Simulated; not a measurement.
Species: the francium ion Fr37+. Configuration: [Kr] 4d10 4f4.

Calculated with a radial shooting solver on a logarithmic mesh with Libxc functionals: Dirac Kohn-Sham, PBE, spin-unpolarised, spherical densities, point nucleus; open shells are shared between the two j in proportion to 2j + 1.

Energy parts (hartree):
total: -23558.7098
kinetic: 28249.8520
electron-nucleus: -57501.9703
Hartree: 6067.5264
exchange-correlation: -374.1179

Orbitals (lengths in bohr, moments of r in powers of bohr):
orbital     occ.  eigenvalue (hartree)      <r^2>  small-component weight
1s1/2          2             -3772.726  0.0003051                1.12e-01
2s1/2          2             -732.9036   0.004539                2.61e-02
2p1/2          2             -707.2393   0.003164                2.62e-02
2p3/2          4             -600.2858   0.004337                2.26e-02
3s1/2          2             -220.2810    0.02912                8.96e-03
3p1/2          2             -208.7676    0.02631                8.89e-03
3p3/2          4             -184.2629    0.03234                7.87e-03
3d3/2          4             -165.8493    0.02443                7.73e-03
3d5/2          6             -160.7418    0.02604                7.47e-03
4s1/2          2             -88.85578     0.1261                3.51e-03
4p1/2          2             -83.75156     0.1249                3.43e-03
4p3/2          4             -76.67797     0.1470                3.08e-03
4d3/2          4             -68.54915     0.1417                2.91e-03
4d5/2          6             -67.13604     0.1481                2.82e-03
4f5/2    1.71429             -57.00729     0.1275                2.54e-03
4f7/2    2.28571             -56.60648     0.1300                2.50e-03

The highest occupied level is 4f7/2 at -1540.3 eV. For comparison, the ionisation energy in NIST's Atomic Spectra Database is 1600 eV (theoretical). In exact Kohn-Sham theory the highest level is minus the ionisation energy, but local and semilocal functionals leave it too shallow, through self-interaction and a potential that decays too fast; potentials with the right tail come closer. Summed over all electrons, <r^2> = 3.589 bohr^2, which gives a Langevin (diamagnetic) susceptibility term of -2.84 x 10^-6 cm^3/mol.

Beside tabulated values, note that spin-unpolarised runs miss the spin-polarisation part of the exchange energy of open shells.

Run time: the calculation behind this took 0.12 s of wall time on one thread (processor not recorded).
